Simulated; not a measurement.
Problem. Successive ionisation energies (eV) of one element, from differences of total energies of ions in their ground configurations, starting at charge 84: 13042.2, 13234.0, 13426.2, 13618.6, 13810.9, 14002.7, 15724.1. All-electron calculation, Dirac Kohn-Sham, PBE, spin-unpolarised, spherical densities, point nucleus; open shells are shared between the two j in proportion to 2j + 1. Program: a radial shooting solver on a logarithmic mesh with Libxc functionals. Which element is it?

Solution. Nobelium (Z = 102). The first species listed is No84+ in [Ar], the last No90+ in [Ne] 3s2.

Run times: 8 timed runs behind this needed 0.05 to 3.8 s of wall time each (median 0.06 s), on one thread (processor not recorded).
